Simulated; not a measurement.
Sr, configuration [Ar] 3d10 4s2 4p5 5s2 4d1 (not the ground configuration).

Method: scalar-relativistic Kohn-Sham, PBE, spin-unpolarised, spherical densities, finite nucleus; Fermi nuclear charge, rms radius 4.224 fm; computed with a radial shooting solver on a logarithmic mesh with Libxc functionals.

Energy parts (eV):
total: -86495.196
kinetic: 88698.064
electron-nucleus: -208168.888
Hartree: 35825.314
exchange-correlation: -2849.685

Orbitals (lengths in bohr, moments of r in powers of bohr):
| orbital | occ. | eigenvalue (eV) | <r^4> | <1/r> |
|---|---|---|---|---|
| 1s | 2 | -15942.04 | 0.00001103 | 38.99 |
| 2s | 2 | -2162.560 | 0.002122 | 8.703 |
| 2p | 6 | -1922.110 | 0.001528 | 8.497 |
| 3s | 2 | -338.1882 | 0.1210 | 2.918 |
| 3p | 6 | -260.5642 | 0.1396 | 2.763 |
| 3d | 10 | -132.3951 | 0.1857 | 2.509 |
| 4s | 2 | -43.9567 | 6.413 | 1.002 |
| 4p | 5 | -25.5053 | 11.99 | 0.8656 |
| 5s | 2 | -4.0159 | 566.8 | 0.3128 |
| 4d | 1 | -2.4503 | 240.7 | 0.4826 |
| 5p | 0 | -1.4567 | 2108 | 0.2294 |

The highest occupied level is 4d at -2.450 eV. The electron density at the nucleus is 6.199e+04 e/bohr^3 (large components only).

Run time: the run behind this took 0.12 s (wall time) on one thread of Arm Neoverse V2. The host was shared with other jobs.
